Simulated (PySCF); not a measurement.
Species: C7H13B.
SMILES with atom numbers: `[CH3:1]/[CH:2]=[CH:3]/[CH:4]=[CH:5]/[B:6]([CH3:7])[CH3:8]` (hydrogens: H9, H10, H11 on C1; H12 on C2; H13 on C3; H14 on C4; H15 on C5; H16, H17, H18 on C7; H19, H20, H21 on C8)

Level of theory: PBE0-D3(BJ)/def2-SVP geometry optimisation, gas phase (PySCF).

Q: List the bond lengths, angles and torsions at this level.

A: 
```tsv
bond	length (Å)
C1–C2	1.487
C2=C3	1.346
C3–C4	1.447
C4=C5	1.355
C5–B6	1.555
B6–C7, B6–C8	1.579
C1–H9, C1–H10, C1–H11	1.102
C2–H12	1.098
C3–H13	1.097
C4–H14	1.098
C5–H15	1.100
C7–H16 and 5 like bonds	1.103
```

Bonds in one row agree within 0.01 Å and their mean is given. A selection of angles:
```tsv
angle	degrees
C1–C2–C3	125.5
C2–C3–C4	123.6
C3–C4–C5	125.5
C4–C5–B6	124.3
C5–B6–C7	120.6
C5–B6–C8	120.2
C7–B6–C8	119.2
```

Dihedral angles: C1–C2–C3–C4 180° (antiperiplanar); C2–C3–C4–C5 180° (antiperiplanar); C3–C4–C5–B6 179° (antiperiplanar); C4–C5–B6–C7 1° (synperiplanar). The mirror-image conformer, all signs reversed, is as good.

The 4 C–C bonds span 1.346 Å (C2=C3, drawn double) to 1.487 Å (C1–C2, drawn single), a spread of 0.141 Å. B6 (three-coordinate boron) is planar (angles 120.6°, 120.2° and 119.2°, sum 360.0°, 0.00 Å off the plane of its three neighbours). Of the pairs four or more bonds apart, C7···H14 is among the closest relative to their van der Waals radii: 2.73 Å, 94 % of the sum of Bondi's values. The 8 heavy atoms lie in one plane (0.011 Å rms). The B–C distances run from 1.555 Å (C5–B6, drawn single) to 1.583 Å (B6–C7, drawn single), a spread of 0.028 Å.

Point group: near Cs, missed by 0.23 Å at most; the miss may be what the optimiser left on a soft mode. Stationary, but not proved a minimum. One conformer, not necessarily the lowest.

Time and hardware: the PBE0-D3(BJ)/def2-SVP geometry optimisation behind this (21 atoms in its input) took 90 s of wall time on one thread of Arm Neoverse N1, with a peak memory of 0.75 GiB. The host was shared with other jobs, which can slow a run.
